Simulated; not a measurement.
The structure below was handed to an optimiser as a first guess. HfF3Cl, start shape: square planar, trans Cl/F, F/F.

```xyz
5

Hf     0.0000     0.0949     0.0000
F      2.4465     0.0949     0.0000
F      0.0000     2.5414     0.0000
F     -2.4465     0.0949     0.0000
Cl     0.0000    -2.8261     0.0000
```
Charge 0, spin multiplicity 1.

Calculation: PBE0/def2-TZVP with def2 ECPs, restricted.

After 8 energy evaluations the energy has fallen by 170.8 kcal/mol and the intended bonds are there, in a shape that is square planar, trans Cl/F, F/F. The end point (C2v): saddle of order 1 or more (167i, 18i cm⁻¹; values under 40i may be noise). The lowest imaginary mode moves mainly F2, F4, F3. The symmetry of the start probably held the run here.
Followed downhill from there, the structure relaxes by a further 50.7 kcal/mol and now the bonds are those of the previous point, in a shape that is tetrahedral (now against before: Cl–Hf 2.34 against 2.38 Å; sorted bond angles differing by up to 70°). The end point (C3v): minimum.

Final geometry:
```xyz
5

Hf     0.0000     0.0683    -0.0606
F      1.5376     0.2440    -1.1478
F      0.0000     1.4578     1.2225
F     -1.5376     0.2440    -1.1478
Cl     0.0000    -2.0142     1.0059
```

Spin–orbit coupling is left out, which matters for heavy atoms. Bonds are judged by distance (1.2 times the sum of covalent radii, 1.32 for bridging hydrogen, 1.5 where pieces are held stiffly; atoms across a flat four-ring of two O, N, S or halogen bridges, and doubly bridged s-block atoms, are not joined).
